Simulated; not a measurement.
# Nudged elastic band run: Cl₂GaH₂

input.yaml

```yaml
crystal:
  periodic: [false, false, false]
  atoms:
    - { symbol: Ga, position_ang: [0.0, 0.0, -0.248069] }
    - { symbol: H, position_ang: [0.0, 0.0, 1.299002] }
    - { symbol: Cl, position_ang: [1.802734, 0.0, -1.394764] }
    - { symbol: Cl, position_ang: [-1.802734, 0.0, -1.394764] }
    - { symbol: H, position_ang: [0.0, 0.0, 4.098594] }
magnetization:
  spin_polarized: true
  initial_magnetization: 1
basis:
  gaussian: { orbitals: def2-SVP }
hamiltonian:
  xc: pbe0
  dispersion: d4
neb:
  order_check: false
  images: 7
  f_tol: 0.05
  max_iterations: 60
  final_atoms:
    - { symbol: Ga, position_ang: [0.0, 0.0, -0.5511714] }
    - { symbol: H, position_ang: [0.0, 0.0, 2.7322246] }
    - { symbol: Cl, position_ang: [1.866176, 0.0, -1.6574174] }
    - { symbol: Cl, position_ang: [-1.866176, 0.0, -1.6574174] }
    - { symbol: H, position_ang: [0.0, 0.0, 3.4937806] }
  initial_path:
    images:
      - { positions_ang: [[0.0, 0.0, -0.248069], [0.0, 0.0, 1.299002], [1.802734, 0.0, -1.394764], [-1.802734, 0.0, -1.394764], [0.0, 0.0, 4.098594]] }
      - { positions_ang: [[0.0, 0.0, -0.1860518], [0.0, 0.0, 1.42925145], [1.8370005, 0.0, -1.32607305], [-1.8370005, 0.0, -1.32607305], [0.0, 0.0, 3.76894545]] }
      - { positions_ang: [[0.0, 0.0, -0.1240346], [0.0, 0.0, 1.5595009], [1.871267, 0.0, -1.2573821], [-1.871267, 0.0, -1.2573821], [0.0, 0.0, 3.4392969]] }
      - { positions_ang: [[0.0, 0.0, -0.0620174], [0.0, 0.0, 1.68975035], [1.9055335, 0.0, -1.18869115], [-1.9055335, 0.0, -1.18869115], [0.0, 0.0, 3.10964835]] }
      - { positions_ang: [[0.0, 0.0, -2.0e-07], [0.0, 0.0, 1.8199998], [1.9398, 0.0, -1.1200002], [-1.9398, 0.0, -1.1200002], [0.0, 0.0, 2.7799998]] }
      - { positions_ang: [[0.0, 0.0, -0.137793], [0.0, 0.0, 2.048056], [1.921394, 0.0, -1.2543545], [-1.921394, 0.0, -1.2543545], [0.0, 0.0, 2.958445]] }
      - { positions_ang: [[0.0, 0.0, -0.2755858], [0.0, 0.0, 2.2761122], [1.902988, 0.0, -1.3887088], [-1.902988, 0.0, -1.3887088], [0.0, 0.0, 3.1368902]] }
      - { positions_ang: [[0.0, 0.0, -0.4133786], [0.0, 0.0, 2.5041684], [1.884582, 0.0, -1.5230631], [-1.884582, 0.0, -1.5230631], [0.0, 0.0, 3.3153354]] }
      - { positions_ang: [[0.0, 0.0, -0.5511714], [0.0, 0.0, 2.7322246], [1.866176, 0.0, -1.6574174], [-1.866176, 0.0, -1.6574174], [0.0, 0.0, 3.4937806]] }
```

Command:

```bash
$ dft run input.yaml --threads 2 --pin off --max-ram 3072MiB --backend cpu --events-out ev --progress --plain --runs-dir out
```

Output, in part (warnings, iteration lines, the closing report on the highest movable image, with atoms numbered from 0):

```
NEB end point (image 0): max|allowed force component| = 1.204e-3 eV/Å (the criterion of neb.relax_end_points is 1.000e-2)
NEB end point (image 8): max|allowed force component| = 2.809e-3 eV/Å (the criterion of neb.relax_end_points is 1.000e-2)
NEB iter   1: max|band force component| = 2.764e0 eV/Å  barrier→ = 0.1790 eV  barrier← = 1.2351 eV  Δτ_max = 0.1571 Å  (265 SCF iters)
NEB iter   2: max|band force component| = 1.438e0 eV/Å  barrier→ = 0.0589 eV  barrier← = 1.1151 eV  Δτ_max = 0.0777 Å  (223 SCF iters)
NEB iter   3: max|band force component| = 6.154e-1 eV/Å  barrier→ = 0.0311 eV  barrier← = 1.0872 eV  Δτ_max = 0.0270 Å  (212 SCF iters)
NEB iter   4: max|band force component| = 1.226e-1 eV/Å  barrier→ = 0.0248 eV  barrier← = 1.0809 eV  CI = image 3  Δτ_max = 0.1221 Å  (198 SCF iters)
NEB iter   5: max|band force component| = 8.544e-1 eV/Å  barrier→ = 0.0284 eV  barrier← = 1.0845 eV  CI = image 3  Δτ_max = 0.0513 Å  (203 SCF iters)
NEB iter   6: max|band force component| = 6.366e-2 eV/Å  barrier→ = 0.0285 eV  barrier← = 1.0846 eV  CI = image 3  Δτ_max = 0.0217 Å  (187 SCF iters)
NEB iter   7: max|band force component| = 1.543e-2 eV/Å  barrier→ = 0.0286 eV  barrier← = 1.0847 eV  CI = image 3  Δτ_max = 0.0000 Å  (398 SCF iters)
Total energy: -77426.52015582 eV, -2845.3721341460 hartree
Atom 0 at    -0.000000     0.000000    -0.033761 Å, force    -0.000000     0.000000     0.005221 eV/Å
Atom 1 at     0.000000    -0.000000     1.536282 Å, force     0.000000    -0.000000    -0.001385 eV/Å
Atom 2 at     1.806871    -0.000000    -1.177166 Å, force     0.000194    -0.000000    -0.001117 eV/Å
Atom 3 at    -1.806871    -0.000000    -1.177166 Å, force    -0.000194    -0.000000    -0.001117 eV/Å
Atom 4 at     0.000000     0.000000     3.211809 Å, force     0.000000     0.000000    -0.001602 eV/Å
Dipole moment:    -0.000000    -0.000000     0.343165 e Å
```

The forces met the threshold. A vibrational analysis at the climbing image gives one clearly imaginary mode, 393i cm⁻¹: a first-order saddle point.

Final band (atoms are numbered from 1 in the order of the input):

```tsv
image	path coordinate (Å)	energy (kcal/mol)	Ga1–H2 (Å)	H2–H5 (Å)
0	0.00	0.0	1.55	2.80
1	0.33	0.1	1.55	2.43
2	0.66	0.3	1.55	2.06
3	0.99	0.7	1.57	1.68
4	1.37	-4.4	1.79	1.15
5	1.75	-21.7	2.25	0.78
6	2.12	-23.6	2.61	0.77
7	2.50	-24.2	2.94	0.76
8	2.88	-24.4	3.28	0.76
```

The run took 2.1 min on 2 threads of Arm Neoverse V1, with other jobs on the host, peak memory 0.27 GiB.
